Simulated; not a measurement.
Values are calculated unless marked as measured or tabulated.
These are the eigenvalues of the occupied orbitals of an atom or ion with whole-number occupations (hartree). Level of theory: scalar-relativistic Kohn-Sham, Slater X-alpha with alpha = 0.869, spin-polarised, spherical densities, finite nucleus; Fermi nuclear charge, rms radius of each element as measured or else 0.836 A^(1/3) + 0.57 fm (a radial shooting solver on a logarithmic mesh with Libxc functionals).

1s down: -4158.420
1s up: -4158.420
2s up: -777.4059
2s down: -777.4058
2p up: -649.6580
2p down: -649.6579
3s up: -197.2109
3s down: -197.2062
3p up: -161.5843
3p down: -161.5795
3d up: -130.0309
3d down: -130.0271
4s up: -51.23688
4s down: -51.23338
4p up: -39.55431
4p down: -39.55106
4d up: -27.57908
4d down: -27.57552
4f up: -14.80600
4f down: -14.80089
5s up: -12.53208
5s down: -12.51357
5p up: -8.91390
5p down: -8.88979
5d up: -5.04321
5d down: -5.01288
6s up: -3.12926
6s down: -3.09611
6p up: -2.19158
6p down: -2.16477
5f up: -1.54786

Which element is it, and in what charge state? The configuration may be excited. Open shells, if any, are filled with parallel spins first.

Answer. Z = 91, protactinium, charge +4: Pa4+ in [Rn] 5f1. The list shows which subshells hold electrons but not how many an open one holds; the 1s level, -4158.4 hartree, gives Z - s = 91.2 by -(Z - s)^2/2, which with screening and relativity narrows Z to a few neighbours, and the depths of the outer levels then fix element, charge and occupations together.

The run behind this needed 0.32 s (wall time) on one thread (processor not recorded).
